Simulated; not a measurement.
Results of a calculation; reference values are marked as such.
Species: Fm80+. Configuration: [Ar] 3d2. Level of theory: scalar-relativistic Kohn-Sham, exchange-only LDA, spin-polarised, spherical densities, point nucleus; open shells are filled with parallel spins first (spin-orbit coupling, left out, can overturn this in heavy ions) (a radial shooting solver on a logarithmic mesh with Libxc functionals).

Normalised radial functions P(r) = r R(r), r in bohr:

```
   r/bohr * 2p up (the largest magnitude, 4.42, reaches the edge; | marks zero)
 0.001463 |*
 0.001802 | *
 0.002236 | *
 0.002775 |  *
 0.003444 |    *
  0.00424 |     *
 0.005263 |        *
 0.006531 |           *
 0.008042 |              *
 0.009981 |                   *
  0.01239 |                         *
  0.01537 |                                *
  0.01893 |                                       *
  0.02349 |                                              *
  0.02916 |                                                    *
  0.03618 |                                                      *
  0.04455 |                                                    *
  0.05529 |                                              *
  0.06862 |                                    *
  0.08517 |                        *
   0.1049 |             *
   0.1301 |     *
   0.1615 | *
   0.1989 |*
   0.2468 *
   0.3063 *
   0.3802 *
```

2p up: eigenvalue -29059 eV, 0 radial nodes, <r> = 0.0477 bohr, 90 % of the charge inside 0.0782 bohr.

The calculation behind this took 0.15 s on one thread (processor not recorded).
